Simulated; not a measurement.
# Nudged elastic band run: CH9BN2O

Input file:

```yaml
crystal:
  periodic: [false, false, false]
  atoms:
    - { symbol: B, position_ang: [0.456308, 0.16591, -0.119901] }
    - { symbol: C, position_ang: [0.442178, 0.384832, 1.471985] }
    - { symbol: H, position_ang: [-0.582028, 0.284942, 1.881132] }
    - { symbol: H, position_ang: [1.062365, -0.375641, 1.985618] }
    - { symbol: H, position_ang: [0.822389, 1.374625, 1.783405] }
    - { symbol: "N", position_ang: [0.98762, 1.185581, -0.96573] }
    - { symbol: H, position_ang: [1.017394, 1.086113, -1.977693] }
    - { symbol: H, position_ang: [1.362478, 2.063324, -0.622428] }
    - { symbol: O, position_ang: [-0.024955, -0.97817, -0.72416] }
    - { symbol: H, position_ang: [-0.369083, -1.622658, -0.042215] }
    - { symbol: "N", position_ang: [-0.960656, -2.770828, 1.249903] }
    - { symbol: H, position_ang: [-0.66469, -3.745314, 1.118234] }
    - { symbol: H, position_ang: [-0.578657, -2.472047, 2.15492] }
    - { symbol: H, position_ang: [-1.980866, -2.792766, 1.362631] }
basis:
  gaussian: { orbitals: "6-31G*" }
hamiltonian:
  xc: revpbe
  dispersion: d4
neb:
  order_check: false
  images: 7
  f_tol: 0.2
  max_iterations: 60
  final_atoms:
    - { symbol: B, position_ang: [0.09462737, -0.85885301, -0.58364984] }
    - { symbol: C, position_ang: [-0.27765182, 0.20596926, 2.66200501] }
    - { symbol: H, position_ang: [-0.61641041, 0.56151216, 3.64839465] }
    - { symbol: H, position_ang: [0.67642098, 0.68564477, 2.39455189] }
    - { symbol: H, position_ang: [-1.02173837, 0.45337002, 1.89076758] }
    - { symbol: "N", position_ang: [1.28389941, -0.09542511, -0.83061283] }
    - { symbol: H, position_ang: [2.20051391, -0.52834547, -0.8910487] }
    - { symbol: H, position_ang: [1.21718665, 0.76335128, -1.37041997] }
    - { symbol: O, position_ang: [-1.12481542, -0.19779075, -0.79358966] }
    - { symbol: H, position_ang: [-1.87290409, -0.80139269, -0.63644535] }
    - { symbol: "N", position_ang: [0.15303474, -2.23746572, -0.14957986] }
    - { symbol: H, position_ang: [-0.62666792, -2.65043286, 0.35782134] }
    - { symbol: H, position_ang: [1.03760625, -2.62666399, 0.16975765] }
    - { symbol: H, position_ang: [-0.13330428, -0.88557489, 2.68774908] }
  initial_path:
    images:
      - { positions_ang: [[0.456308, 0.16591, -0.119901], [0.442178, 0.384832, 1.471985], [-0.582028, 0.284942, 1.881132], [1.062365, -0.375641, 1.985618], [0.822389, 1.374625, 1.783405], [0.98762, 1.185581, -0.96573], [1.017394, 1.086113, -1.977693], [1.362478, 2.063324, -0.622428], [-0.024955, -0.97817, -0.72416], [-0.369083, -1.622658, -0.042215], [-0.960656, -2.770828, 1.249903], [-0.66469, -3.745314, 1.118234], [-0.578657, -2.472047, 2.15492], [-1.980866, -2.792766, 1.362631]] }
      - { positions_ang: [[0.30616627, 0.10929702, -0.09518428], [0.30676894, 0.29673723, 1.58554672], [-0.68527297, 0.09504677, 1.99636723], [1.00098048, -0.39929768, 2.06425834], [0.59312741, 1.30478685, 1.89914999], [1.02706892, 0.93993166, -0.93414221], [1.2132373, 0.66505826, -1.75035792], [1.36487702, 1.84356792, -0.75933312], [-0.35618626, -0.82550663, -0.71427655], [-0.68955131, -1.54096788, -0.13780382], [-0.7129891, -2.52291539, 1.09771515], [-0.55505158, -3.46137523, 0.84722204], [-0.33753139, -2.33741469, 2.02309499], [-1.48584675, -2.37904521, 1.43344445]] }
      - { positions_ang: [[0.15602455, 0.05268404, -0.07046756], [0.17135989, 0.20864245, 1.69910844], [-0.78851793, -0.09484846, 2.11160246], [0.93959596, -0.42295436, 2.14289868], [0.36386582, 1.2349487, 2.01489497], [1.06651784, 0.69428232, -0.90255441], [1.40908061, 0.24400353, -1.52302284], [1.36727605, 1.62381184, -0.89623824], [-0.68741752, -0.67284327, -0.70439311], [-1.01001962, -1.45927777, -0.23339265], [-0.4653222, -2.27500278, 0.94552731], [-0.44541316, -3.17743645, 0.57621007], [-0.09640578, -2.20278238, 1.89126997], [-0.99082751, -1.96532442, 1.50425791]] }
      - { positions_ang: [[0.00588282, -0.00392894, -0.04575084], [0.03595083, 0.12054768, 1.81267015], [-0.8917629, -0.28474369, 2.22683769], [0.87821144, -0.44661104, 2.22153902], [0.13460424, 1.16511056, 2.13063996], [1.10596675, 0.44863298, -0.87096662], [1.60492391, -0.17705121, -1.29568776], [1.36967507, 1.40405576, -1.03314336], [-1.01864879, -0.5201799, -0.69450966], [-1.33048792, -1.37758765, -0.32898147], [-0.21765529, -2.02709017, 0.79333946], [-0.33577473, -2.89349768, 0.30519811], [0.14471983, -2.06815007, 1.75944496], [-0.49580826, -1.55160362, 1.57507136]] }
      - { positions_ang: [[-0.14425891, -0.06054192, -0.02103413], [-0.09945823, 0.03245291, 1.92623187], [-0.99500786, -0.47463892, 2.34207293], [0.81682692, -0.47026772, 2.30017935], [-0.09465735, 1.09527241, 2.24638495], [1.14541567, 0.20298365, -0.83937883], [1.80076721, -0.59810595, -1.06835269], [1.3720741, 1.18429968, -1.17004848], [-1.34988005, -0.36751654, -0.68462621], [-1.65095623, -1.29589754, -0.42457029], [0.03001161, -1.77917757, 0.64115162], [-0.22613631, -2.6095589, 0.03418614], [0.38584543, -1.93351776, 1.62761995], [-0.00078901, -1.13788283, 1.64588482]] }
      - { positions_ang: [[-0.08453734, -0.26011969, -0.16168805], [-0.14400663, 0.07583199, 2.11017516], [-0.9003585, -0.21560115, 2.66865336], [0.78172543, -0.1812896, 2.32377249], [-0.32642761, 0.93479681, 2.15748061], [1.18003661, 0.12838146, -0.83718733], [1.90070389, -0.58066583, -1.02402669], [1.33335224, 1.07906258, -1.22014135], [-1.29361389, -0.32508509, -0.71186707], [-1.7064432, -1.17227132, -0.47753906], [0.06076739, -1.8937496, 0.44346875], [-0.32626921, -2.61977739, 0.11509494], [0.54878564, -2.10680432, 1.26315437], [-0.03391783, -1.07480584, 1.90635088]] }
      - { positions_ang: [[-0.02481577, -0.45969746, -0.30234198], [-0.18855502, 0.11921108, 2.29411844], [-0.80570913, 0.04343662, 2.99523379], [0.74662395, 0.10768852, 2.34736562], [-0.55819786, 0.77432122, 2.06857627], [1.21465754, 0.05377927, -0.83499583], [2.00064056, -0.56322571, -0.97970069], [1.29463037, 0.97382548, -1.27023422], [-1.23734774, -0.28265364, -0.73910794], [-1.76193016, -1.04864511, -0.53050782], [0.09152317, -2.00832164, 0.24578588], [-0.42640211, -2.62999588, 0.19600374], [0.71172584, -2.28009087, 0.8986888], [-0.06704665, -1.01172886, 2.16681695]] }
      - { positions_ang: [[0.0349058, -0.65927524, -0.44299591], [-0.23310342, 0.16259017, 2.47806173], [-0.71105977, 0.30247439, 3.32181422], [0.71152247, 0.39666665, 2.37095876], [-0.78996812, 0.61384562, 1.97967192], [1.24927848, -0.02082292, -0.83280433], [2.10057723, -0.54578559, -0.9353747], [1.25590851, 0.86858838, -1.32032709], [-1.18108158, -0.2402222, -0.7663488], [-1.81741713, -0.9250189, -0.58347659], [0.12227896, -2.12289368, 0.04810301], [-0.52653501, -2.64021437, 0.27691254], [0.87466605, -2.45337743, 0.53422322], [-0.10017547, -0.94865187, 2.42728301]] }
      - { positions_ang: [[0.09462737, -0.85885301, -0.58364984], [-0.27765182, 0.20596926, 2.66200501], [-0.61641041, 0.56151216, 3.64839465], [0.67642098, 0.68564477, 2.39455189], [-1.02173837, 0.45337002, 1.89076758], [1.28389941, -0.09542511, -0.83061283], [2.20051391, -0.52834547, -0.8910487], [1.21718665, 0.76335128, -1.37041997], [-1.12481542, -0.19779075, -0.79358966], [-1.87290409, -0.80139269, -0.63644535], [0.15303474, -2.23746572, -0.14957986], [-0.62666792, -2.65043286, 0.35782134], [1.03760625, -2.62666399, 0.16975765], [-0.13330428, -0.88557489, 2.68774908]] }
```

Launched with:

```bash
$ dft run input.yaml --threads 2 --pin off --max-ram 3072MiB --backend cpu --events-out ev --progress --plain --runs-dir out
```

Output, in part (warnings, iteration lines, the closing report on the highest movable image, with atoms numbered from 0):

```
NEB end point (image 0): max|allowed force component| = 2.348e-2 eV/Å (the criterion of neb.relax_end_points is 4.000e-2)
NEB end point (image 8): max|allowed force component| = 1.136e-2 eV/Å (the criterion of neb.relax_end_points is 4.000e-2)
NEB iter   1: max|band force component| = 2.398e1 eV/Å  barrier→ = 9.4057 eV  barrier← = 9.8494 eV  Δτ_max = 0.2000 Å  (256 SCF iters)
NEB iter   2: max|band force component| = 4.533e0 eV/Å  barrier→ = 5.5909 eV  barrier← = 6.0346 eV  Δτ_max = 0.2000 Å  (242 SCF iters)
NEB iter   3: max|band force component| = 2.337e0 eV/Å  barrier→ = 4.0923 eV  barrier← = 4.5360 eV  Δτ_max = 0.2000 Å  (232 SCF iters)
NEB iter   4: max|band force component| = 2.228e0 eV/Å  barrier→ = 2.7489 eV  barrier← = 3.1926 eV  Δτ_max = 0.2000 Å  (227 SCF iters)
NEB iter   5: max|band force component| = 1.728e0 eV/Å  barrier→ = 1.9606 eV  barrier← = 2.4043 eV  Δτ_max = 0.1986 Å  (214 SCF iters)
NEB iter   6: max|band force component| = 1.215e0 eV/Å  barrier→ = 1.9129 eV  barrier← = 2.3566 eV  Δτ_max = 0.2000 Å  (208 SCF iters)
NEB iter   7: max|band force component| = 1.633e0 eV/Å  barrier→ = 2.1214 eV  barrier← = 2.5651 eV  Δτ_max = 0.0999 Å  (207 SCF iters)
NEB iter   8: max|band force component| = 6.881e-1 eV/Å  barrier→ = 2.1851 eV  barrier← = 2.6288 eV  Δτ_max = 0.1990 Å  (203 SCF iters)
NEB iter   9: max|band force component| = 1.065e0 eV/Å  barrier→ = 2.3064 eV  barrier← = 2.7501 eV  CI = image 5  Δτ_max = 0.2000 Å  (205 SCF iters)
NEB iter  10: max|band force component| = 1.144e0 eV/Å  barrier→ = 2.4309 eV  barrier← = 2.8746 eV  CI = image 5  Δτ_max = 0.2000 Å  (207 SCF iters)
NEB iter  11: max|band force component| = 7.689e-1 eV/Å  barrier→ = 2.4831 eV  barrier← = 2.9268 eV  CI = image 5  Δτ_max = 0.2000 Å  (209 SCF iters)
NEB iter  12: max|band force component| = 4.746e-1 eV/Å  barrier→ = 2.4127 eV  barrier← = 2.8564 eV  CI = image 5  Δτ_max = 0.1967 Å  (200 SCF iters)
NEB iter  13: max|band force component| = 4.261e-1 eV/Å  barrier→ = 2.3229 eV  barrier← = 2.7666 eV  CI = image 5  Δτ_max = 0.1990 Å  (203 SCF iters)
NEB iter  14: max|band force component| = 5.068e-1 eV/Å  barrier→ = 2.3105 eV  barrier← = 2.7542 eV  CI = image 5  Δτ_max = 0.1003 Å  (202 SCF iters)
NEB iter  15: max|band force component| = 4.355e-1 eV/Å  barrier→ = 2.2794 eV  barrier← = 2.7231 eV  CI = image 5  Δτ_max = 0.1000 Å  (204 SCF iters)
NEB iter  16: max|band force component| = 2.672e-1 eV/Å  barrier→ = 2.2529 eV  barrier← = 2.6966 eV  CI = image 5  Δτ_max = 0.1967 Å  (205 SCF iters)
NEB iter  17: max|band force component| = 1.988e-1 eV/Å  barrier→ = 2.2260 eV  barrier← = 2.6697 eV  CI = image 5  Δτ_max = 0.0000 Å  (405 SCF iters)
Total energy: -6885.98315722 eV, -253.0552135410 hartree
Atom 0 at     0.021241    -0.659598     0.030396 Å, force    -0.074866    -0.021058    -0.204275 eV/Å
Atom 1 at    -0.226087     0.219397     1.790724 Å, force    -0.031524    -0.024006     0.095337 eV/Å
Atom 2 at    -0.987178     0.015455     2.576274 Å, force    -0.012069     0.020590    -0.019191 eV/Å
Atom 3 at     0.721498     0.471275     2.302304 Å, force    -0.003647     0.002340    -0.002537 eV/Å
Atom 4 at    -0.578800     1.123924     1.270158 Å, force     0.000129     0.016510     0.004495 eV/Å
Atom 5 at     1.247486    -0.147999    -0.604951 Å, force    -0.082693    -0.023722     0.010668 eV/Å
Atom 6 at     1.062634     0.697863    -1.149728 Å, force     0.033516     0.036856     0.011464 eV/Å
Atom 7 at     2.020805     0.050151     0.033116 Å, force     0.006265     0.000899    -0.015197 eV/Å
Atom 8 at    -1.166995    -0.475013    -0.724258 Å, force     0.105629    -0.037617    -0.039942 eV/Å
Atom 9 at    -1.937961    -0.869596    -0.279896 Å, force     0.001702     0.037550     0.054198 eV/Å
Atom 10 at     0.194853    -2.119565     0.700757 Å, force     0.024541     0.101557     0.074338 eV/Å
Atom 11 at    -0.455005    -2.845970     0.386243 Å, force     0.013268    -0.026369    -0.012992 eV/Å
Atom 12 at     1.160027    -2.461007     0.697814 Å, force     0.004339    -0.074163    -0.044956 eV/Å
Atom 13 at    -0.086722    -1.211415     1.526748 Å, force     0.015409    -0.009367     0.088591 eV/Å
Dipole moment:     0.010005    -0.350582     0.325511 e Å
```

The run converged. The threshold of 0.2 eV/Å is loose, so the images may lie well off the minimum-energy path. The profile has 2 maxima (images 5, 7) with wells between them (image 6): this band takes more than one step, which may be the mechanism or a detour left from its start path. Neighbouring images differ by up to 2.5 eV, so the band resolves the path poorly. The order of the stationary point at the top wasn't checked. The orbitals stay closed-shell, which can raise the energy where a bond breaks towards radicals; this wasn't checked here.

Final band (atoms are numbered from 1 in the order of the input):

| image | path coordinate (Å) | energy (eV) | B1–C2 (Å) | N11–H14 (Å) | B1–N11 (Å) |
| --- | --- | --- | --- | --- | --- |
| 0 | 0.00 | 0.00 | 1.61 | 1.03 | 3.54 |
| 1 | 1.75 | 0.04 | 1.61 | 1.03 | 3.48 |
| 2 | 3.50 | 0.18 | 1.60 | 1.03 | 3.30 |
| 3 | 5.26 | 0.31 | 1.59 | 1.03 | 2.98 |
| 4 | 7.01 | 0.46 | 1.62 | 1.03 | 1.87 |
| 5 | 8.76 | 2.23 | 1.98 | 1.26 | 1.62 |
| 6 | 10.71 | -0.30 | 3.28 | 2.38 | 1.44 |
| 7 | 12.64 | -0.24 | 3.29 | 2.73 | 1.44 |
| 8 | 14.56 | -0.44 | 3.44 | 3.16 | 1.45 |

Time of the run: 2.6 min on 2 threads of Intel(R) Xeon(R) Platinum 8488C (Sapphire Rapids), with other jobs on the host, peak memory 0.16 GiB.
